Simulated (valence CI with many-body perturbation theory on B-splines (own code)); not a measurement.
**Md²⁸⁺ in brief**

Computed by relativistic CI+MBPT: five valence electrons over a frozen Dirac-Fock core [Xe] 4f14, a basis of 7 s, 7 p, 8 d, 6 f, 4 g, 1 h functions for each j, with the one-electron correlation potential Σ1, the two-electron term Σ2, the three-electron term Σ3, Breit, model QED; selected CI, second order for the rest (own B-spline code, finite nucleus).

No measured spectrum was set against this ion. As an estimate, large intervals hold to a few tenths of a per cent, small ones and those within an open d or f shell to about a per cent. Only levels of the ground parity were solved; by the run's estimate the other parity begins above the list, which can be wrong where configurations are misplaced.

Levels are named by their leading jj configuration (3d3/2^4 stands for four electrons in 3d with j = 3/2), which in mixed levels can hold well under half, so a name can repeat and another be missing.

Rates and lifetimes use the calculated energies. Strong lines usually hold to 10 to 20 %, long lifetimes can be off by a factor of two.

**Question.** What is the ground level?

**Answer.** (5d3/2^4 5d5/2) J=5/2, composition 25 % 5d5 2D + 24 % 5d5 4P + 18 % 5d5 2F, g = 1.280.

**Question.** How well does LS coupling describe the low levels?

**Answer.** Among the lowest 20 levels the leading LS term, summed over configurations, holds 49 % on average. For single configurations the figures are 48 % in LS and 97 % in jj coupling. Terms mix most in the J = 5/2 level at 0 cm⁻¹, where the leading one holds 25 %.

**Question.** What is the ionisation energy?

**Answer.** 829.34 eV; NIST lists 828 ± 4 eV (theoretical).

Cost: the run behind this took 5.6 min on one thread of Arm Neoverse V1. The host was shared with other jobs.
